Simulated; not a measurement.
Neutral moscovium, 115 electrons, occupied as [Rn] 5f14 6d10 7s2 7p3 (a chosen configuration; the ground configuration is not known).

Calculated with a radial shooting solver on a logarithmic mesh with Libxc functionals: Dirac Kohn-Sham, exchange-only LDA, spin-unpolarised, spherical densities, point nucleus; open shells are shared between the two j in proportion to 2j + 1.

Energy parts (Ry):
total: -102368.6284
kinetic: 156464.9792
electron-nucleus: -293392.7846
Hartree: 35977.1582
exchange: -1417.9811

Orbitals (lengths in bohr, moments of r in powers of bohr; <r^-3> diverges for s and p1/2):
1s1/2: occ. 2; eigenvalue (Ry) -15290.67; small-component weight 2.25e-01
2s1/2: occ. 2; eigenvalue (Ry) -3151.829; small-component weight 5.59e-02
2p1/2: occ. 2; eigenvalue (Ry) -3052.593; small-component weight 5.60e-02
2p3/2: occ. 4; eigenvalue (Ry) -2115.888; <r^-3> 82140; small-component weight 4.11e-02
3s1/2: occ. 2; eigenvalue (Ry) -849.0680; small-component weight 1.96e-02
3p1/2: occ. 2; eigenvalue (Ry) -805.8597; small-component weight 1.95e-02
3p3/2: occ. 4; eigenvalue (Ry) -578.0042; <r^-3> 22620; small-component weight 1.51e-02
3d3/2: occ. 4; eigenvalue (Ry) -519.4327; <r^-3> 4109; small-component weight 1.50e-02
3d5/2: occ. 6; eigenvalue (Ry) -482.3011; <r^-3> 2665; small-component weight 1.41e-02
4s1/2: occ. 2; eigenvalue (Ry) -245.9022; small-component weight 7.69e-03
4p1/2: occ. 2; eigenvalue (Ry) -225.6613; small-component weight 7.56e-03
4p3/2: occ. 4; eigenvalue (Ry) -160.1314; <r^-3> 6712; small-component weight 5.84e-03
4d3/2: occ. 4; eigenvalue (Ry) -131.4851; <r^-3> 1200; small-component weight 5.61e-03
4d5/2: occ. 6; eigenvalue (Ry) -121.3494; <r^-3> 748.0; small-component weight 5.27e-03
4f5/2: occ. 6; eigenvalue (Ry) -83.80587; <r^-3> 205.4; small-component weight 4.92e-03
4f7/2: occ. 8; eigenvalue (Ry) -80.79658; <r^-3> 184.9; small-component weight 4.78e-03
5s1/2: occ. 2; eigenvalue (Ry) -65.79036; small-component weight 2.97e-03
5p1/2: occ. 2; eigenvalue (Ry) -56.83253; small-component weight 2.84e-03
5p3/2: occ. 4; eigenvalue (Ry) -37.61684; <r^-3> 1961; small-component weight 2.13e-03
5d3/2: occ. 4; eigenvalue (Ry) -25.42120; <r^-3> 319.7; small-component weight 1.88e-03
5d5/2: occ. 6; eigenvalue (Ry) -22.78941; <r^-3> 194.8; small-component weight 1.75e-03
6s1/2: occ. 2; eigenvalue (Ry) -12.93109; small-component weight 9.24e-04
6p1/2: occ. 2; eigenvalue (Ry) -9.63084; small-component weight 8.19e-04
5f5/2: occ. 6; eigenvalue (Ry) -8.27286; <r^-3> 41.12; small-component weight 1.32e-03
5f7/2: occ. 8; eigenvalue (Ry) -7.68987; <r^-3> 36.37; small-component weight 1.27e-03
6p3/2: occ. 4; eigenvalue (Ry) -5.34798; <r^-3> 410.1; small-component weight 5.42e-04
6d3/2: occ. 4; eigenvalue (Ry) -1.69207; <r^-3> 45.86; small-component weight 3.44e-04
6d5/2: occ. 6; eigenvalue (Ry) -1.32975; <r^-3> 26.05; small-component weight 2.98e-04
7s1/2: occ. 2; eigenvalue (Ry) -1.28914; small-component weight 1.65e-04
7p1/2: occ. 1; eigenvalue (Ry) -0.56760; small-component weight 1.06e-04
7p3/2: occ. 2; eigenvalue (Ry) -0.19263; <r^-3> 27.34; small-component weight 4.41e-05

The highest occupied level is 7p3/2 at -2.621 eV. The density falls to 0.001 e/bohr^3 at r = 4.96 bohr. Summed over all electrons, <r^2> = 99.21 bohr^2, which gives a Langevin (diamagnetic) susceptibility term of -78.6 x 10^-6 cm^3/mol.

Run time: the run behind this took 0.32 s of wall time on one thread (processor not recorded).
